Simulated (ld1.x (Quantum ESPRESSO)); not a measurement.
## PBEsol TM dataset for thallium, fully relativistic all-electron reference.

The input file (ld1.x (Quantum ESPRESSO) 7.5):

```
&input
   title='Tl', zed=81., rel=2, dft='PBESOL', iswitch=3,
   config='[Xe] 4f14 5d10 6s2 6p1', rel_dist='average',
   nld=5, rlderiv=1.40, eminld=-12.0, emaxld=5.0, deld=0.04
 /
 &inputp
   pseudotype=2, tm=.true., lloc=2,
   nlcc=.true., rcore=0.80,
   file_pseudopw='Tl.UPF', file_wfcaegen='ae.wfc', file_wfcncgen='nc.wfc', file_beta='beta', file_chi='chi'
 /
3
5S  1  0   2.00   0.00  1.30  1.30  0.0
5P  2  1   6.00   0.00  1.00  1.00  0.0
5D  3  2  10.00   0.00  1.20  1.20  0.0
 &test
   configts(1)='5s2 5p6 5d10 6s2 6p1'
 /
```

Command:

```bash
ld1.x < Tl.in > Tl.out
```

Resulting log (shortened: banner, matrices, multipoles, cross overlaps and the repeated all-electron block are left out):

```
Program LD1 v.7.5
     --------------------------- All-electron run ----------------------------

     Tl
     dirac relativistic calculation

     atomic number is 81.00
     dft =PBESOL   lsd =0 sic =0 latt =0  beta=0.20 tr2=1.0E-14
     Exchange-correlation= PBESOL
                           (   1   4  10   8   0   0   0)
     mesh =1281 r(mesh) = 100.03807 a.u. xmin = -7.00 dx = 0.01250
     1 Ry =  13.60569312 eV, c = 137.03599908

     n l j   nl                  e(Ry)          e(Ha)          e(eV)
     Spin orbit split results
     1 0 0.5 1S 1( 2.00)     -6281.2604     -3140.6302    -85460.9018
     2 0 0.5 2S 1( 2.00)     -1117.4232      -558.7116    -15203.3173
     2 1 0.5 2P 1( 2.00)     -1072.5355      -536.2677    -14592.5888
     2 1 1.5 2P 1( 4.00)      -920.7691      -460.3845    -12527.7014
     3 0 0.5 3S 1( 2.00)      -266.6685      -133.3342     -3628.2092
     3 1 0.5 3P 1( 2.00)      -246.4552      -123.2276     -3353.1936
     3 1 1.5 3P 1( 4.00)      -212.7177      -106.3589     -2894.1721
     4 0 0.5 4S 1( 2.00)       -59.4854       -29.7427      -809.3403
     4 1 0.5 4P 1( 2.00)       -50.7856       -25.3928      -690.9735
     4 1 1.5 4P 1( 4.00)       -42.5761       -21.2881      -579.2776
     3 2 1.5 3D 1( 4.00)      -179.4089       -89.7044     -2440.9823
     3 2 2.5 3D 1( 6.00)      -172.2035       -86.1017     -2342.9477
     5 0 0.5 5S 1( 2.00)        -9.6024        -4.8012      -130.6470
     5 1 0.5 5P 1( 2.00)        -6.6808        -3.3404       -90.8969
     5 1 1.5 5P 1( 4.00)        -5.1887        -2.5944       -70.5964
     4 2 1.5 4D 1( 4.00)       -28.3922       -14.1961      -386.2949
     4 2 2.5 4D 1( 6.00)       -26.8608       -13.4304      -365.4604
     4 3 2.5 4F 1( 6.00)        -8.5443        -4.2721      -116.2509
     4 3 3.5 4F 1( 8.00)        -8.2062        -4.1031      -111.6512
     5 2 1.5 5D 1( 4.00)        -1.2328        -0.6164       -16.7732
     5 2 2.5 5D 1( 6.00)        -1.0710        -0.5355       -14.5720
     6 0 0.5 6S 1( 2.00)        -0.7034        -0.3517        -9.5707
     6 1 0.5 6P 1( 0.33)        -0.2322        -0.1161        -3.1587
     6 1 1.5 6P 1( 0.67)        -0.1537        -0.0769        -2.0914
     Averaged results
     1 0     1S 1( 2.00)     -6281.2604     -3140.6302    -85460.9018
     2 0     2S 1( 2.00)     -1117.4232      -558.7116    -15203.3173
     2 1     2P 1( 6.00)      -971.3579      -485.6789    -13215.9972
     3 0     3S 1( 2.00)      -266.6685      -133.3342     -3628.2092
     3 1     3P 1( 6.00)      -223.9635      -111.9818     -3047.1792
     4 0     4S 1( 2.00)       -59.4854       -29.7427      -809.3403
     4 1     4P 1( 6.00)       -45.3126       -22.6563      -616.5096
     3 2     3D 1(10.00)      -175.0856       -87.5428     -2382.1616
     5 0     5S 1( 2.00)        -9.6024        -4.8012      -130.6470
     5 1     5P 1( 6.00)        -5.6861        -2.8430       -77.3632
     4 2     4D 1(10.00)       -27.4734       -13.7367      -373.7942
     4 3     4F 1(14.00)        -8.3511        -4.1755      -113.6225
     5 2     5D 1(10.00)        -1.1357        -0.5679       -15.4524
     6 0     6S 1( 2.00)        -0.7034        -0.3517        -9.5707
     6 1     6P 1( 1.00)        -0.1799        -0.0899        -2.4472

     final scf error:  7.0E-15 reached in  38 iterations

     Etot =  -40566.713112 Ry,  -20283.356556 Ha, -551938.249616 eV

     Ekin =   47023.788269 Ry,   23511.894135 Ha,  639791.232672 eV
     Encl = -102541.097716 Ry,  -51270.548858 Ha,-1395142.708015 eV
     Eh   =   15703.345318 Ry,    7851.672659 Ha,  213654.897406 eV
     Exc  =    -752.748984 Ry,    -376.374492 Ha,  -10241.671679 eV

     normalization and overlap integrals

     s(1S/1S) =  1.000000  <r> =   0.0163  <r2> =    0.0004  r(max) =   0.0100
     s(2S/2S) =  1.000000  <r> =   0.0681  <r2> =    0.0055  r(max) =   0.0582
     s(2P/2P) =  1.000000  <r> =   0.0559  <r2> =    0.0039  r(max) =   0.0431
     s(2P/2P) =  1.000000  <r> =   0.0647  <r2> =    0.0051  r(max) =   0.0507
     s(3S/3S) =  1.000000  <r> =   0.1770  <r2> =    0.0360  r(max) =   0.1642
     s(3P/3P) =  1.000000  <r> =   0.1674  <r2> =    0.0327  r(max) =   0.1523
     s(3P/3P) =  1.000000  <r> =   0.1835  <r2> =    0.0391  r(max) =   0.1683
     s(4S/4S) =  1.000000  <r> =   0.3916  <r2> =    0.1732  r(max) =   0.3699
     s(4P/4P) =  1.000000  <r> =   0.3932  <r2> =    0.1761  r(max) =   0.3653
     s(4P/4P) =  1.000000  <r> =   0.4276  <r2> =    0.2079  r(max) =   0.3987
     s(3D/3D) =  1.000000  <r> =   0.1595  <r2> =    0.0299  r(max) =   0.1311
     s(3D/3D) =  1.000000  <r> =   0.1644  <r2> =    0.0316  r(max) =   0.1344
     s(5S/5S) =  1.000000  <r> =   0.8775  <r2> =    0.8636  r(max) =   0.8131
     s(5P/5P) =  1.000000  <r> =   0.9414  <r2> =    1.0007  r(max) =   0.8547
     s(5P/5P) =  1.000000  <r> =   1.0363  <r2> =    1.2139  r(max) =   0.9329
     s(4D/4D) =  1.000000  <r> =   0.4335  <r2> =    0.2172  r(max) =   0.3889
     s(4D/4D) =  1.000000  <r> =   0.4446  <r2> =    0.2283  r(max) =   0.3987
     s(4F/4F) =  1.000000  <r> =   0.4646  <r2> =    0.2595  r(max) =   0.3563
     s(4F/4F) =  1.000000  <r> =   0.4711  <r2> =    0.2668  r(max) =   0.3608
     s(5D/5D) =  1.000000  <r> =   1.3593  <r2> =    2.1718  r(max) =   1.0975
     s(5D/5D) =  1.000000  <r> =   1.4169  <r2> =    2.3685  r(max) =   1.1253
     s(6S/6S) =  1.000000  <r> =   2.4752  <r2> =    6.9987  r(max) =   2.0762
     s(6P/6P) =  1.000000  <r> =   3.3767  <r2> =   13.4624  r(max) =   2.6001
     s(6P/6P) =  1.000000  <r> =   3.9983  <r2> =   19.0195  r(max) =   3.0209

     ------------------------ End of All-electron run ------------------------

     --------------------- Generating NC pseudopotential ---------------------

      Generating local pot.: lloc=2, j= 1.50, matching radius rcloc =   1.2000

      Generating local pot.: lloc=2, j= 2.50, matching radius rcloc =   1.2000

      Computing core charge for nlcc:

       r > 0.80 : true rho core
       r < 0.80 : rho core = a sin(br)/r    a=  29.60  b=   3.40

      Integrated core pseudo-charge :  11.72

     Fully relativistic calculation: |psi|^2

     Wfc 5S LC norm =  0.99933626 SC norm =  0.00066157 missing  0.00000216

     Wfc 5P LC norm =  0.99942347 SC norm =  0.00057525 missing  0.00000128

     Wfc 5P LC norm =  0.99951529 SC norm =  0.00047687 missing  0.00000784

      Wfc   5S  rcut= 1.291  Using Troullier-Martins method

      Wfc   5P  rcut= 1.006  Using Troullier-Martins method

      Wfc   5P  rcut= 1.006  Using Troullier-Martins method

     ------------------- End of pseudopotential generation -------------------

     Computing logarithmic derivative in   1.40049
     Computing logarithmic derivative in   1.40049
     Computing the partial wave expansion
     R is outside the sphere for l=    0 j= 0.50
     R is outside the sphere for l=    1 j= 0.50
     R is outside the sphere for l=    1 j= 1.50
       no projector for channel:   2
       no projector for channel:   2

     ---------------------- Testing the pseudopotential ----------------------

     Tl
     dirac relativistic calculation

     atomic number is 81.00   valence charge is 21.00
     dft =PBESOL   lsd =0 sic =0 latt =0  beta=0.20 tr2=1.0E-14
     mesh =1281 r(mesh) = 100.03807 xmin = -7.00 dx = 0.01250

     n l  j  nl             e AE (Ry)       e PS (Ry)    De AE-PS (Ry)
     1 0 0.5 5S   1( 2.00)       -9.60238       -9.60238        0.00000
     2 1 0.5 5P   1( 2.00)       -6.68080       -6.68081        0.00001
     2 1 1.5 5P   1( 4.00)       -5.18874       -5.18895        0.00021
     3 2 1.5 5D   1( 4.00)       -1.23281       -1.13324       -0.09956  !
     3 2 2.5 5D   1( 6.00)       -1.07102       -1.13324        0.06223  !
     2 0 0.5 6S   1( 2.00)       -0.70343       -0.61150       -0.09193  !
     3 1 0.5 6P   1( 0.33)       -0.23216       -0.24446        0.01230  !
     3 1 1.5 6P   1( 0.67)       -0.15372       -0.15107       -0.00265

     eps = 5.2E-15  iter = 15

     Etot =  -40566.713112 Ry,  -20283.356556 Ha, -551938.249616 eV
     Etotps =  -368.072585 Ry,    -184.036293 Ha,   -5007.882645 eV

     Ekin =     106.133845 Ry,      53.066923 Ha,    1444.024531 eV
     Encl =    -702.357986 Ry,    -351.178993 Ha,   -9556.067221 eV
     Ehrt =     286.905340 Ry,     143.452670 Ha,    3903.546007 eV
     Ecxc =     -57.838969 Ry,     -28.919484 Ha,    -786.939256 eV
     (Ecc =     -21.862469 Ry,     -10.931234 Ha,    -297.454040 eV)
     Epseu=      -0.914816 Ry,      -0.457408 Ha,     -12.446707 eV

     ---------------------- End of pseudopotential test ----------------------
```

A Bessel basis up to 400 Ry misses an occupied level by 0.05 Ry, so cutoffs and ghosts were not judged. The potential misses its own reference levels by up to 1.4 eV, so it is not fit for use. ld1.x takes every shell without a wave as core, so the model core holds the 6p, 6s electrons as well and exchange and correlation see them twice. This cancels in the reference configuration, but the file is broken for other ones, and its errors say nothing about a proper core correction.

Generation and configuration tests took about 2.5 s on one core of a shared server CPU.
